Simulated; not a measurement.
PBE against PBE0 for FHOSi2, multiplicity 1. Each level is taken at its own relaxed geometries (where no basis is named, def2-TZVP; DFT functionals carry a dispersion term only where D3 is named).

The structure compared is the lowest at PBE0 among those that both levels reach and that pass the checks made (modes over 15 cm⁻¹, clear bonding, no singlet with degenerate open orbitals and, where defined, T1 under 0.022 for singlets or 0.03 for open shells and <S²> within 0.1 of the pure value). Its geometry at PBE0:

```xyz
5

Si     1.2952     0.8489     0.7205
O      0.0388    -0.1572     0.3456
F     -2.2151    -0.0786    -0.7358
Si    -1.3014    -1.0731     0.1433
H      2.1825     0.4598    -0.4737
```
Charge 0, spin multiplicity 1.

At PBE another end (bonds 1 F–Si, 2 H–Si, 2 O–Si, 1 Si–Si; C1) lies 3.2 kcal/mol lower; it is left out because it fails a check (borderline bonding).

```
quantity                                                                                            PBE   PBE0  PBE − PBE0
------------------------------------------------------------------------------------------------  -----  -----  ----------
O[Si](F)=[Si] (C1) above lost Si–Si; formed Si–O (bonds: 1 F–Si, 1 H–Si, 2 O–Si) (C1) (kcal/mol)   38.9   39.3        -0.4
O[Si]#[Si]F (C1) above lost Si–Si; formed Si–O (bonds: 1 F–Si, 1 H–Si, 2 O–Si) (C1) (kcal/mol)     42.9   49.0        -6.1
mean F–Si bond (Å)                                                                                1.634  1.611      +0.022
mean O–Si bond (Å)                                                                                1.664  1.644      +0.020
mean Si–H bond (Å)                                                                                1.552  1.538      +0.014
highest mode (cm⁻¹)                                                                                1896   1973         -77
harmonic zero-point energy (kcal/mol)                                                              8.25   8.63       -0.38
```

Energy differences are electronic, without zero-point terms. The ab initio and DFT runs are restricted. Only some starts were tried; other isomers or loose complexes may lie lower. Modes are matched by rank, not by symmetry. 

PBE0 is itself an approximate functional, so these are differences between two approximations. Differences are taken before rounding.
Bonds are judged by distance (1.2 times the sum of covalent radii, 1.32 for bridging hydrogen, 1.5 where pieces are held stiffly; atoms across a flat four-ring of two O, N, S or halogen bridges, and doubly bridged s-block atoms, are not joined).
